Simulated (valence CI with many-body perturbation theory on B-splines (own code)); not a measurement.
Results of a calculation; reference values are marked as such.
# Es LXXVIII: what each term of the Hamiltonian does

Level of theory: configuration interaction combined with many-body perturbation theory (CI+MBPT): four valence electrons over a frozen Dirac-Fock core [Ar], a basis of 9 s, 9 p, 10 d, 8 f, 5 g, 3 h, 1 i functions for each j, with the one-electron correlation potential Σ1 (screened to all orders), the two-electron term Σ2, the three-electron term Σ3, Breit, model QED; selected single and double excitations, second order for the rest (own B-spline code, finite nucleus).

No measured spectrum was set against this ion. As an estimate, large intervals hold to a few tenths of a per cent, small ones and those within an open d or f shell to about a per cent. Only levels of the ground parity were solved; by the run's estimate the other parity begins above the list, which can be wrong where configurations are misplaced.

Each rung adds one term. CI alone is the Dirac-Coulomb CI over the frozen core; QED comes last and gives the full result, which names the levels. Energies are above (3d3/2^4) J=0 on the same rung, in cm⁻¹.

Levels are named by their leading jj configuration (3d3/2^4 stands for four electrons in 3d with j = 3/2), which in mixed levels can hold well under half, so a name can repeat and another be missing.

| Level | CI alone | + Σ1 | + Σ2 | + Σ3 | + Breit | Full |
| --- | --- | --- | --- | --- | --- | --- |
| (3d3/2^3 3d5/2) J=1 | 2224500 | 2229880 | 2237440 | 2238690 | 2194890 | 2200290 |
| (3d3/2^3 3d5/2) J=4 | 2381240 | 2386650 | 2394240 | 2394200 | 2313410 | 2318820 |
| (3d3/2^3 3d5/2) J=2 | 2429120 | 2434570 | 2438910 | 2440430 | 2380780 | 2386210 |
| (3d3/2^3 3d5/2) J=3 | 2464620 | 2470060 | 2474840 | 2475470 | 2413470 | 2418890 |

Question: How does the ionisation energy move along the ladder, and which term matters most?

Answer: CI alone 10400, + Σ1 10403, + Σ2 10413, + Σ3 10413, + Breit 10398, + QED 10398 eV. The largest step is Breit, -15 eV. NIST lists 10400 ± 120 eV (theoretical).

The run behind this needed 56 s of wall time on one thread of AMD EPYC 7R43 (Zen 3). The host was shared, so the time is rough.
